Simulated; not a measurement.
Species: Fr3+. Configuration: [Hg] 6p4 (the NIST ground configuration). Calculated with a radial shooting solver on a logarithmic mesh with Libxc functionals: Dirac Kohn-Sham, LDA (Slater exchange, Perdew-Wang correlation), spin-unpolarised, spherical densities, finite nucleus; open shells fill j = l - 1/2 first; Fermi nuclear charge, rms radius 5.6951 fm.

X-ray form factor f0, the Fourier transform of the density (f0(0) = 84):

sin(theta)/lambda (1/angstrom),f0 (electrons)
0.05,83.107
0.1,80.637
0.15,77.104
0.2,73.085
0.25,69.022
0.3,65.158
0.4,58.265
0.5,52.363
0.6,47.265
0.8,39.089
1,32.889
1.25,26.816
1.5,22.135
2,16.400

Cost: the calculation behind this took 0.18 s (wall time) on one thread (processor not recorded).
